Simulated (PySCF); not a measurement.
**Electron correlation in Rn²⁺ (radon, charge +2)**

[Xe] 4f14 5d10 6s2 6p4, high-spin 3P determinant. All numbers are calculated (PySCF 2.14, a scalar-relativistic core potential, in aug-cc-pVTZ-PP with one added diffuse shell each of d, f type with ECP60MDF (6s5p5d3f, 67 functions)). Frozen: 5s2 5p6 5d10; 6 electrons correlated.

```csv
level,correlation energy (mhartree)
CCSD,-90.83
(T),-1.94
CCSD(T),-92.77
```

Diagnostics: T1 = 0.0054, D1 = 0.0148, largest double amplitude 0.028.

Spin-orbit coupling is strong in this species (close to jj coupling), so the high-spin LS determinant is a model state, not a physical level.

Cost of the coupled-cluster step: of the order of 4 core-seconds, for 6 correlated electrons.

Iterations:

```
CC2 = 0
CCSD nocc = (np.int64(4), np.int64(2)), nmo = (58, 58)
frozen orbitals [[0, 1, 2, 3, 4, 5, 6, 7, 8], [0, 1, 2, 3, 4, 5, 6, 7, 8]]
max_cycle = 100
direct = 0
conv_tol = 1e-08
conv_tol_normt = 1e-06
diis_space = 8
diis_start_cycle = 0
Init t2, MP2 energy = -0.0764873714824326
Init E_corr(UCCSD) = -0.0764873714933312
cycle = 1  E_corr(UCCSD) = -0.0875953949325109  dE = -0.0111080234  norm(t1,t2) = 0.0335514
cycle = 2  E_corr(UCCSD) = -0.089897007601314  dE = -0.00230161267  norm(t1,t2) = 0.0104624
cycle = 3  E_corr(UCCSD) = -0.0908566386068949  dE = -0.000959631006  norm(t1,t2) = 0.00399686
cycle = 4  E_corr(UCCSD) = -0.0908238601702775  dE = 3.27784366e-05  norm(t1,t2) = 0.000492913
cycle = 5  E_corr(UCCSD) = -0.0908250324529964  dE = -1.17228272e-06  norm(t1,t2) = 7.48691e-05
cycle = 6  E_corr(UCCSD) = -0.0908253678657103  dE = -3.35412714e-07  norm(t1,t2) = 1.50758e-05
cycle = 7  E_corr(UCCSD) = -0.0908253427561951  dE = 2.51095152e-08  norm(t1,t2) = 3.46523e-06
cycle = 8  E_corr(UCCSD) = -0.0908253522791219  dE = -9.52292679e-09  norm(t1,t2) = 7.22682e-07
UCCSD converged
E(UCCSD) = -286.5452088180912  E_corr = -0.09082535227912189
UCCSD(T) correction = -0.00194211961749936
```

Spin-orbit coupling is strong in this species, so the high-spin LS determinant is a model state.
